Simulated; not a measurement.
Th+, 89 electrons, occupied as [Rn] 6d1 7s2 (the NIST ground configuration). All-electron calculation, scalar-relativistic Kohn-Sham, PBE, spin-polarised, spherical densities, finite nucleus; open shells are filled with parallel spins first (spin-orbit coupling, left out, can overturn this in heavy ions); Fermi nuclear charge, rms radius 5.7848 fm. Program: a radial shooting solver on a logarithmic mesh with Libxc functionals.

Normalised radial functions P(r) = r R(r), r in bohr:

r,6s up,6s down
0.001981,0.0919,0.0923
0.003176,0.1135,0.1140
0.005132,0.1259,0.1264
0.008228,0.1108,0.1112
0.01319,0.0448,0.0450
0.02132,-0.0797,-0.0800
0.03417,-0.1855,-0.1863
0.05479,-0.1019,-0.1023
0.08784,0.1919,0.1927
0.142,0.1723,0.1730
0.2276,-0.3258,-0.3271
0.3648,-0.0344,-0.0345
0.5896,0.5408,0.5429
0.9453,-0.3968,-0.3988
1.515,-0.9649,-0.9665
2.43,-0.3775,-0.3736
3.926,-0.0336,-0.0329
6.295,-0.0005,-0.0004
10.09,0.0000,0.0000

6s up: eigenvalue -53.352 eV, 5 radial nodes at r = 0.0160, 0.0655, 0.168, 0.372, 0.815 bohr, <r> = 1.53 bohr, 90 % of the charge inside 2.17 bohr. 6s down: eigenvalue -53.134 eV, 5 radial nodes at r = 0.0160, 0.0655, 0.168, 0.372, 0.815 bohr, <r> = 1.53 bohr, 90 % of the charge inside 2.17 bohr.

Cost: the calculation behind this needed 0.33 s on one thread (processor not recorded).
